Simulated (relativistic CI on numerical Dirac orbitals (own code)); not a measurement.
## Rg55+: q coefficients and field-shift factors

Method of calculation: Dirac-Coulomb-Breit CI, orbitals from a KLI potential per configuration, derivatives by finite differences, unscaled Slater integrals, QED left out (own radial code, finite nucleus).

Configuration list (outside the closed core [Ar] 3d10): 4s2 4p6 4d10 4f10, 4s2 4p6 4d9 4f11, 4s2 4p5 4d10 4f11, 4s 4p6 4d10 4f11, 4p6 4d10 4f12, 4p6 4d10 4f10 5s2. Levels of other configurations are missing.

With x = (α/α₀)² − 1 an excitation energy changes as ω = ω₀ + qx; K = 2q/ω₀ is the relative enhancement. Terms are leading LS components, so labels can repeat. The field-shift factor is F = δν/δ⟨r²⟩ for the transition from the lowest level.

Lowest level 4s2 4p6 4d10 4f10 5I_8.

```
                  Level  ω₀ (cm⁻¹)  q (cm⁻¹)       K  F (GHz/fm²)
 4s2 4p6 4d10 4f10 3G_5      68671      3626   0.106         5.28
 4s2 4p6 4d10 4f10 3D_2      78846      3325  0.0843          5.5
 4s2 4p6 4d10 4f10 3H_6     119295     15610   0.262         12.3
 4s2 4p6 4d10 4f10 3F_4     135868     14360   0.211         12.9
 4s2 4p6 4d10 4f10 3F_4     142670     10260   0.144         12.3
 4s2 4p6 4d10 4f10 1D_2     200943     23630   0.235           20
 4s2 4p6 4d10 4f10 5I_7     286355    282200    1.97          104
 4s2 4p6 4d10 4f10 3P_0     307916     39890   0.259         31.7
 4s2 4p6 4d10 4f10 5I_8     319667    271200     1.7          104
 4s2 4p6 4d10 4f10 5F_5     351363    287700    1.64          110
 4s2 4p6 4d10 4f10 3G_4     353835    284000    1.61          109
 4s2 4p6 4d10 4f10 5G_6     359682    284700    1.58          110
 4s2 4p6 4d10 4f10 3L_9     361377    268800    1.49          107
 4s2 4p6 4d10 4f10 5F_3     367094    285300    1.55          110
 4s2 4p6 4d10 4f10 3D_1     367668    284300    1.55          110
 4s2 4p6 4d10 4f10 5S_2     369864    284000    1.54          110
 4s2 4p6 4d10 4f10 3I_7     389939    278600    1.43          111
 4s2 4p6 4d10 4f10 5G_5     392031    293300     1.5          114
4s2 4p6 4d10 4f10 3M_10     393410    267900    1.36          109
 4s2 4p6 4d10 4f10 5D_4     406698    284600     1.4          113
 4s2 4p6 4d10 4f10 3F_3     407915    288000    1.41          114
 4s2 4p6 4d10 4f10 1I_6     422056    280500    1.33          113
 4s2 4p6 4d10 4f10 3G_5     429175    280800    1.31          114
```

At this charge energies of transitions that change n are usually good to better than 1 %, and those within a shell (Δn = 0) to a few per cent.
